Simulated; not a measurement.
The gradient vanishes at this geometry of PbH3 (point group D3h).

```xyz
4

Pb    -0.0001     0.0000     0.0000
H      1.7264     0.0000     0.0000
H     -0.8632     1.4952     0.0000
H     -0.8632    -1.4952     0.0000
```
Charge 0, spin multiplicity 2.

Problem. A frequency calculation with r2SCAN/def2-TZVP with def2 ECPs, unrestricted follows. What does it show?

Solution. First-order saddle, 769i cm⁻¹. Modes (cm⁻¹): 769i, 554, 554, 1890, 1938, 1938. The lowest imaginary mode moves mainly H2, H3, H4. Stepping along it and relaxing lowers the energy by 9.64 kcal/mol: the bonds are kept, in a shape that is pyramidal, angles summing to 326° (that point against this one: H–Pb 1.78 against 1.73 Å; H–Pb–H angles smaller by 11°), and the point group is then C3v (minimum). At the final point <S²> = 0.75. Spin–orbit coupling is left out, which matters for heavy atoms.
